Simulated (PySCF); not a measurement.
Al(H)2(F)(OMe2) (C₂H₈AlFO), SMILES O(C)C.[AlH2][F] (of its parts, which are bonded in the computed structure), neutral, multiplicity 1. Atoms are numbered in the order given.

```xyz
13

Al     0.2693    -1.2473    -0.1169
H      1.6358    -1.5844     0.6265
H      0.1217    -1.4465    -1.6938
F     -1.1675    -1.4810     0.7566
C      1.3584     1.4631    -0.4890
O      0.2602     0.7217     0.0340
C     -0.9979     1.4031     0.0295
H      1.4779     2.3958     0.0840
H      2.2544     0.8394    -0.3689
H      1.1956     1.6897    -1.5556
H     -1.2877     1.6519    -1.0049
H     -0.9156     2.3194     0.6344
H     -1.7203     0.7082     0.4736
```

Coordinates come from a ωB97X-D3(BJ)/def2-SVP optimisation. The structure was generated by enumeration; whether it is a known compound was not checked.

Calculation: PySCF with PBE/def2-TZVP.

Atomic charges (e):

```csv
atom,Mulliken,Löwdin,meta-Löwdin
Al1,0.33,-0.15,0.67
H2,-0.14,-0.12,-0.18
H3,-0.15,-0.12,-0.18
F4,-0.37,-0.06,-0.55
C5,-0.23,-0.31,-0.14
O6,-0.10,0.31,-0.28
C7,-0.24,-0.30,-0.15
H8,0.14,0.12,0.13
H9,0.16,0.14,0.15
H10,0.14,0.12,0.12
H11,0.13,0.12,0.12
H12,0.13,0.12,0.12
H13,0.18,0.14,0.17
```
